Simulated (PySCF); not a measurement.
## A series of derivatives of CC(Cl)C=CO[SiH3]

Parent skeleton `[CH3:1][CH:2]([Cl:3])[CH:4]=[CH:5][O:6][SiH3:7]`; one hydrogen on atom 4 is replaced by X. Hydrogens on one atom are averaged.

Relativity neglected, gas phase, fast rotation and ring inversion assumed for equivalent nuclei, single conformer. PBE0/pcSseg-1 with gauge-including orbitals; coordinates at the GFN2-xTB level; PySCF.

Chemical shifts δ = σref − σ; ¹³C (σ = 186.93 ppm) and ²⁹Si (σ = 349.16 ppm) and ¹H (σ = 31.72 ppm) vs TMS; ³⁵Cl (σ = 949.78 ppm) vs HCl; H2O for ¹⁷O (σ = 336.08 ppm), all at this level.

(1) Give δ (ppm) for X = CHCl2, CH2SiH3, cPr, CHO, CH2OH, COCH3, OSiH3, isopropenyl.

(2) Which position responds most, and to which substituents?

Results:

(1) 
| X | SMILES | C1 | C2 | Cl3 | C4 | C5 | O6 | Si7 | H(C1) | H(C2) |
| --- | --- | --- | --- | --- | --- | --- | --- | --- | --- | --- |
| CHCl2 | C[C@H](Cl)/C(=C\O[SiH3])C(Cl)Cl | 27.9 | 57.4 | 182.3 | 136.1 | 153.9 | 98.5 | -30.7 | 1.58 | 5.47 |
| CH2SiH3 | C[C@H](Cl)/C(=C/O[SiH3])C[SiH3] | 26.8 | 66.2 | 209.3 | 132.4 | 144.0 | 91.0 | -37.2 | 1.57 | 4.39 |
| cPr | C[C@H](Cl)/C(=C\O[SiH3])C1CC1 | 27.0 | 58.4 | 176.3 | 137.7 | 136.6 | 76.4 | -35.9 | 1.57 | 5.61 |
| CHO | C[C@@H](Cl)/C(C=O)=C/O[SiH3] | 33.4 | 59.8 | 240.1 | 126.2 | 177.4 | 155.8 | -46.1 | 1.60 | 4.51 |
| CH2OH | C[C@H](Cl)/C(=C\O[SiH3])CO | 25.8 | 56.4 | 189.6 | 133.3 | 142.8 | 82.9 | -34.6 | 1.42 | 5.48 |
| COCH3 | CC(=O)/C(=C/O[SiH3])[C@@H](C)Cl | 24.8 | 54.4 | 180.0 | 137.2 | 163.8 | 126.5 | -32.0 | 1.63 | 5.53 |
| OSiH3 | C[C@H](Cl)/C(=C/O[SiH3])O[SiH3] | 22.8 | 61.2 | 222.1 | 142.9 | 134.5 | 72.6 | -36.9 | 1.68 | 4.57 |
| isopropenyl | C=C(C)/C(=C/O[SiH3])[C@@H](C)Cl | 24.7 | 55.0 | 204.7 | 135.4 | 146.7 | 93.6 | -34.5 | 1.63 | 5.66 |

(2) O6: from 72.6 ppm with OSiH3 to 155.8 ppm with CHO.

Experimental scales use liquid or dissolved standards, which lie at an offset from isolated H2O (liquid H2O: subtract about 36 ppm).

Run times: 8 timed runs behind this (PBE0/pcSseg-1 NMR shielding; inputs of 18 to 23 atoms) needed 46 s to 2 min of wall time each (median 66 s), on one thread of Arm Neoverse N1 or Arm Neoverse V1. The hosts were shared with other jobs, which can slow a run.
